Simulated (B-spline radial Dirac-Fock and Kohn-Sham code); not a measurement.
## Form factor and incoherent scattering function of Pa⁷³⁺

System: Pa⁷³⁺, [Ne] 3s2 3p6.

The run's input, task.json:

```json
{"items": [{
  "Z": 91,
  "q": 73,
  "cfg": [[1, 0, 2], [2, 0, 2], [2, 1, 6], [3, 0, 2], [3, 1, 6]],
  "A": 231,
  "rrms": 5.6995,
  "do": ["scatter"],
  "s": [0.0, 0.05, 0.1, 0.15, 0.2, 0.25, 0.3, 0.35, 0.4, 0.45, 0.5, 0.6, 0.7, 0.8, 0.9, 1.0, 1.1, 1.2, 1.4, 1.6, 1.8, 2.0, 2.5, 3.0, 3.5, 4.0, 5.0, 6.0],
  "pz": [0, 0.1, 0.14, 0.19, 0.26, 0.36, 0.49, 0.68, 0.93, 1.3, 1.8, 2.4, 3.4, 4.6, 6.3, 8.7, 12.0, 17.0, 23.0, 31.0, 43.0],
  "hv_scatter": [1000, 2000, 8047.8, 17479.3, 30000, 50000, 100000, 1000000]
}]}
```

Command: `python xray_run.py task.json out`

Level of theory: relativistic Hartree-Fock (Dirac-Fock) wave functions, averaged over the configuration; a B-spline atomic structure program. f₀ is the Fourier transform of the spherical electron density, S the Waller-Hartree incoherent function, and s = sin θ/λ.

```
s (Å⁻¹)      f₀       S
      0  18.000   0.000
   0.05  17.996   0.004
    0.1  17.984   0.018
   0.15  17.964   0.040
    0.2  17.937   0.071
   0.25  17.901   0.111
    0.3  17.858   0.159
   0.35  17.807   0.216
    0.4  17.749   0.281
   0.45  17.683   0.354
    0.5  17.610   0.435
    0.6  17.442   0.618
    0.7  17.248   0.828
    0.8  17.028   1.064
    0.9  16.784   1.321
      1  16.518   1.597
    1.1  16.232   1.889
    1.2  15.928   2.194
    1.4  15.276   2.832
    1.6  14.579   3.489
    1.8  13.856   4.148
      2  13.123   4.795
    2.5  11.341   6.307
      3   9.766   7.625
    3.5   8.483   8.747
      4   7.497   9.692
      5   6.206  11.156
      6   5.393  12.244
```

f₀ starts at the number of electrons, 18, and has fallen to half at s ≈ 3.30 Å⁻¹. The sum of ⟨r²⟩ over the electrons is 0.2155 bohr².

Values without a named source are computed, but for edge energies of neutral atoms, which are taken from tables.
